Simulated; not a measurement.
Q: Pa3+, 88 electrons, occupied as [Rn] 5f2 (the NIST ground configuration). Method: Dirac Kohn-Sham, PBEsol, spin-unpolarised, spherical densities, finite nucleus; open shells fill j = l - 1/2 first; Fermi nuclear charge, rms radius 5.6995 fm; computed with a radial shooting solver on a logarithmic mesh with Libxc functionals. Some entries of the table are withheld. Estimate them.

| orbital | occ. | eigenvalue (hartree) | <1/r> (bohr^-1) |
|---|---|---|---|
| 1s1/2 | 2 | -4138.521 | 120.1 |
| 2s1/2 | 2 | -770.4431 | 30.29 |
| 2p1/2 | 2 | -743.4609 | 30.28 |
| 2p3/2 | 4 | -610.3147 | 22.50 |
| 3s1/2 | 2 | (1) | 11.04 |
| 3p1/2 | 2 | -181.8893 | 10.95 |
| 3p3/2 | 4 | -151.3062 | 8.901 |
| 3d3/2 | 4 | -131.2373 | 8.805 |
| 3d5/2 | 6 | -124.9922 | 8.385 |
| 4s1/2 | 2 | -49.71529 | 4.730 |
| 4p1/2 | 2 | -44.10134 | 4.623 |
| 4p3/2 | 4 | -36.17035 | 3.915 |
| 4d3/2 | 4 | -27.12515 | 3.735 |
| 4d5/2 | 6 | -25.66144 | 3.587 |
| 4f5/2 | 6 | -13.78154 | 3.315 |
| 4f7/2 | 8 | -13.40421 | 3.260 |
| 5s1/2 | 2 | -11.56814 | 2.089 |
| 5p1/2 | 2 | -9.40383 | 1.978 |
| 5p3/2 | 4 | -7.55465 | 1.717 |
| 5d3/2 | 4 | -4.37525 | 1.491 |
| 5d5/2 | 6 | -4.10276 | 1.436 |
| 6s1/2 | 2 | -2.47932 | 0.8816 |
| 6p1/2 | 2 | -1.85476 | (2) |
| 6p3/2 | 4 | -1.54384 | (3) |
| 5f5/2 | 2 | -0.89798 | 0.8975 |
| 5f7/2 | 0 | -0.87040 | 0.8762 |

A: 
(1) 3s1/2 eigenvalue (hartree): -194.3250
(2) 6p1/2 <1/r> (bohr^-1): 0.7837
(3) 6p3/2 <1/r> (bohr^-1): 0.6823

The calculation behind this took 0.18 s on one thread (processor not recorded).
